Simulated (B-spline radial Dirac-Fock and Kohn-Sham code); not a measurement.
**Elastic scattering of 300 eV electrons by neutral rutherfordium**

Method: relativistic (Dirac) partial waves in the static field of the Dirac-Fock atom with Furness-McCarthy exchange, without polarisation or absorption potentials. Computed with a radial atomic solver.

```csv
θ (°),dσ/dΩ (a₀²/sr),Sherman function
0,134,0.000
1,132,0.000
2,125,-0.001
3,114,-0.001
5,86.0,-0.003
7,57.2,-0.005
10,25.3,-0.014
15,4.37,-0.064
20,1.96,-0.046
25,2.90,0.041
30,3.09,0.087
40,1.07,0.239
50,0.0414,-0.435
60,0.700,-0.315
70,0.890,-0.223
80,0.395,-0.117
90,0.187,0.402
100,0.216,0.412
110,0.0933,0.217
120,0.136,-0.423
130,0.455,-0.192
140,0.447,-0.135
150,0.0633,-0.172
160,0.244,0.090
170,1.25,0.018
180,1.88,0.000
```

The total elastic cross section is 14.6 a₀², the first transport cross section 4.58 a₀² and the second, weighted with (3/2) sin²θ, 5.54 a₀². The mean deflection is ⟨1 − cos θ⟩ = 0.315, and 11 % of the collisions scatter beyond 90°.

On this grid of angles the cross section has minima near 20°, 50°, 90°, 110°, 150°, from interference among the few low partial waves with large phase shifts.

Phase shifts modulo π (rad) for κ = −1 to −5: -1.079, -0.544, 0.024, 0.225, -0.041.
